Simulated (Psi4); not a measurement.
C$_{2}$H$_{9}$InN, charge +1, quintet, geometry from GFN2-xTB of the parent state (such geometries of metal compounds can be far from the true shape) (a higher spin typed on purpose: for a closed-shell molecule this is an excited state) (all electrons, no relativity).

Input for Psi4:
```
memory 2 GB

molecule {
1 5
In    0.01029216    0.25808808    0.06989038
C     1.73797640    0.84692082   -1.26039157
H     2.61736320    0.31016744   -0.90906612
H     1.88244548    1.92293075   -1.18576466
H     1.47689291    0.55587623   -2.27634374
C    -1.69717134    0.22996896    1.54824413
H    -2.56637048   -0.17166069    1.03031352
H    -1.87885657    1.24785044    1.88771495
H    -1.40043788   -0.41034404    2.37695452
N    -0.08325956   -2.14434856   -0.57701847
H    -0.74633417   -2.31444460   -1.33208764
H    -0.36877472   -2.74357612    0.19645205
H     0.81774317   -2.49401433   -0.90078781
}

set {
  basis sto-3g
  reference uks
  scf_type pk
}

energy('b3lyp')
print_variables()
```

Give the total energy at the level B3LYP/STO-3G (Psi4).

-5819.0512 Eh

Give the <S^2> at the level B3LYP/STO-3G.

6.003

Estimate the nuclear repulsion energy that B3LYP/STO-3G returns for this input.

357.5712 Eh

What is the computed number of basis functions (B3LYP/STO-3G)?

51

These values belong to the state on which the SCF converged, which isn't shown to be the lowest.
